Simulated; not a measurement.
Problem. The mean radii <r> (bohr) of the occupied orbitals of an atom or ion are listed with their occupations. Method: scalar-relativistic Kohn-Sham, LB94 model potential, spin-polarised, spherical densities, finite nucleus; Fermi nuclear charge, rms radius of each element as measured or else 0.836 A^(1/3) + 0.57 fm; computed with a radial shooting solver on a logarithmic mesh with Libxc functionals.

| orbital | occ. | <r> |
|---|---|---|
| 1s down | 1 | 0.01386 |
| 1s up | 1 | 0.01386 |
| 2s down | 1 | 0.05818 |
| 2s up | 1 | 0.05818 |
| 2p down | 3 | 0.05403 |
| 2p up | 3 | 0.05403 |
| 3s up | 1 | 0.1501 |
| 3s down | 1 | 0.1501 |
| 3p up | 3 | 0.1540 |
| 3p down | 3 | 0.1540 |
| 3d up | 5 | 0.1400 |
| 3d down | 5 | 0.1400 |
| 4s up | 1 | 0.3262 |
| 4s down | 1 | 0.3262 |
| 4p up | 3 | 0.3507 |
| 4p down | 3 | 0.3508 |
| 4d up | 5 | 0.3641 |
| 4d down | 5 | 0.3641 |
| 4f up | 7 | 0.3612 |
| 4f down | 7 | 0.3613 |
| 5s down | 1 | 0.6796 |
| 5s up | 1 | 0.6798 |
| 5p down | 3 | 0.7660 |
| 5p up | 3 | 0.7665 |
| 5d up | 5 | 0.9042 |
| 5d down | 5 | 0.9027 |
| 6s up | 1 | 1.495 |
| 6s down | 1 | 1.494 |
| 6p up | 3 | 1.846 |
| 6p down | 3 | 1.847 |
| 7s up | 1 | 3.910 |
| 5f up | 2 | 1.521 |
| 7s down | 1 | 3.963 |
| 6d up | 1 | 3.064 |

Name the element and its charge. Open shells, if any, are filled with parallel spins first.

Solution. Z = 91, protactinium, charge 0: Pa in [Rn] 5f2 6d1 7s2. The 1s radius gives Z: for a bare nucleus <r> = (2 gamma + 1)/(2Z) with gamma = sqrt(1 - (Z/c)^2), 0.01371 bohr for Z = 91, and screening makes it slightly larger (0.01386 here). The occupations add up to 91, and the charge is Z minus that.

The calculation behind this needed 2 s of wall time on one thread (processor not recorded).
